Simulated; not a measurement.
Input (B2PLYP/def2-TZVPD):

Input:
```yaml
crystal:
  periodic: [false, false, false]
  atoms:
    - {symbol: Ti, position_ang: [0.05778449, -0.02281639, -0.01530424]}
    - {symbol: O, position_ang: [1.56338474, -0.61730750, -0.41406301]}
    - {symbol: F, position_ang: [-0.65315355, -0.40418289, 1.67996416]}
    - {symbol: F, position_ang: [-0.87777274, 1.00867407, -1.27449778]}
basis:
  gaussian:
    orbitals: def2-TZVPD
hamiltonian:
  xc: {name: B2PLYP}
total_charge: -1
magnetization: {spin_polarized: true, initial_magnetization: 1}
correlation: {electrons: outside_noble_gas}
```

Output:

```
Functional definition: B2PLYP
integrals: 0.25 GiB planned
1193 factors; integrals over basis functions are off by at most 1.5e-3 eV
mean field: 1.11 GiB planned
mean field evaluation 1: about -30578.9778 eV, gradient 4.2e1 eV
mean field evaluation 2: about -30579.0120 eV, gradient 4.2e1 eV
mean field evaluation 4: about -30584.2498 eV, gradient 2.9e1 eV
mean field evaluation 8: about -30587.1784 eV, gradient 8.0e-1 eV
mean field evaluation 16: about -30587.2083 eV, gradient 2.8e-2 eV
mean field evaluation 32: about -30586.8341 eV, gradient 4.4e0 eV
mean field evaluation 64: about -30570.1103 eV, gradient 2.8e1 eV
mean field -30587.20833191 eV, -1124.0591734433 hartree, gradient 5.3e-6 eV, S^2 0.756077; 6 other end points of the search recorded, 0 dependent functions left out
12 core orbitals not correlated
reference -30587.20848419 eV, -1124.0591790393 hartree; 13, 12 occupied and 143, 144 virtual orbitals, 1193 factors
second order -30.94464370 eV of doubles, -0.00000000 eV of singles
Total energy: -30595.56353799 eV, -1124.3662216032 hartree
```
